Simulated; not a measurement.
Program: an electronic-structure code. Geometries: PBE0-D4/def2-TZVP. ΔE: electronic, gas phase. CCSD(T)/CBS adds triple-zeta CCSD(T) − MP2 to the extrapolated MP2 energy (def2 sets, frozen cores). DFT in def2-TZVPP. HSE06 is defined as in plane-wave codes. def2 core potentials past Kr. For Ge, I outer-core shells are correlated without core-valence functions, which leaves a few kJ/mol of doubt a bond. Scalar relativity is left out up to krypton. One conformer a species, not always the lowest.

`[Cl][GeH2][I]` + `CB(O)[SiH3]` → `[OH][GeH2][I]` + `CB([SiH3])Cl`  (redistribution)

```
         level  ΔE (kcal/mol)  difference from CCSD(T)/CBS
     revPBE-D4           18.9                          0.0
       PBE0-D4           19.9                          1.0
    r2SCAN0-D4           19.7                          0.8
        r2SCAN           19.2                          0.3
         HSE06           20.1                          1.2
         BHLYP           20.5                          1.6
       LC-ωPBE           19.7                          0.8
 HF/def2-QZVPP           20.2                          1.3
  HF/CBS(def2)           20.2                          1.3
CCSD/CBS(def2)           19.2                          0.3
   CCSD(T)/CBS           18.9                            0
```

(1) What do rigid-rotor, harmonic-oscillator terms from PBE0-D4/def2-TZVP frequencies (298.15 K, 1 bar) make of the CCSD(T)/CBS value? (Best estimate.)

Largest T1 diagnostic among the species: 0.013.

Results:

(1) Computed: ΔZPE = -1.2 kcal/mol, ΔH = +18.0 kcal/mol, ΔS = 18 J/(mol·K), ΔG = +16.7 kcal/mol. Modes under 50 cm⁻¹ make the entropy rough.

In def2-TZVPP, CCSD(T) changes the Hartree–Fock value by −1.3 kcal/mol (the triples alone add −0.3 kcal/mol) and MP2 changes it by −1.9 kcal/mol. Leaving LDA and LC-ωPBE aside and taking each functional with its dispersion term where it has one, the values, not all of them listed here, spread over 1.6 kcal/mol, from revPBE-D4 to BHLYP-D4. LDA lies +0.7 kcal/mol from PBE without D4. From BLYP to BHLYP (50 % exact exchange), in def2-TZVPP and without D4, ΔE moves by +0.7 kcal/mol.

CCSD(T)/CBS has its own doubt, a few kJ/mol and more with outer-core shells, so smaller differences from it don't rank the levels.

Wall times of runs on species here (5 to 11 atoms): revPBE-D4/def2-TZVPP single point (4 runs), 1.7 to 4.1 s each; PBE-D4/def2-TZVPP single point (4 runs), 2 to 4.9 s each; BHLYP-D4/def2-TZVPP single point (4 runs), 3.1 to 6.5 s each; r2SCAN0-D4/def2-TZVPP single point (4 runs), 4.7 to 8 s each; PBE0-D4/def2-TZVP relaxation (4 runs), 19 s to 4.2 min each; PBE0-D4/def2-TZVP vibrational analysis (4 runs), 47 s to 7.9 min each. They ran on 2 to 4 threads of AMD EPYC 7R13 or Intel Xeon Platinum 8259CL (where recorded). Some hosts were shared, so the times are rough. The program was a development build.
